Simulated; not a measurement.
`CO[SiH2][BH][AlH2]` + CH₃SH → `CO[SiH2]SC` + `[BH2][AlH2]`  (cleavage of the Si–B bond)

Computed with an electronic-structure code on PBE0-D4/def2-TZVP structures; ΔE is electronic, products minus reactants. CCSD(T)/CBS is the MP2 limit (def2-TZVPP, def2-QZVPP) plus CCSD(T) − MP2 in def2-TZVPP, frozen cores. This one scheme is used for every species. Functionals use def2-TZVPP. Each species was taken in one conformer, which may not be the lowest.

```csv
species,ωB97M-V energy (Eh)
`CO[SiH2][BH][AlH2]`,-674.83078
CH₃SH,-438.67380
`CO[SiH2]SC`,-843.96024
`[BH2][AlH2]`,-269.57534
```

Task: Work out ΔE.

Result: ΔE = (-843.96024) + (-269.57534) − (-674.83078) − (-438.67380) = -0.03100 Eh = -81.4 kJ/mol. CCSD(T)/CBS gives -80.0 kJ/mol.

Largest T1 diagnostic among the species: 0.013.

The D4 term adds −5.1 kJ/mol with B3LYP and −2.8 kJ/mol with PBE0; it sums over pairs of atoms, weighted by their polarisabilities, and B3LYP, whose exchange is more repulsive, gets the larger term. From PBE to PBE0 (25 % exact exchange), in def2-TZVPP and without D4, ΔE moves by −4.9 kJ/mol.

B3LYP here is the variant with VWN-RPA as its local correlation; programs differ in this.

Wall times of runs on species here: CCSD(T)/def2-QZVPP single point (2 runs), 14 s to 3.7 min each. They ran on 2 to 4 threads of Intel Xeon 6975P-C or Intel Xeon Platinum 8488C. Shared hosts; development build.
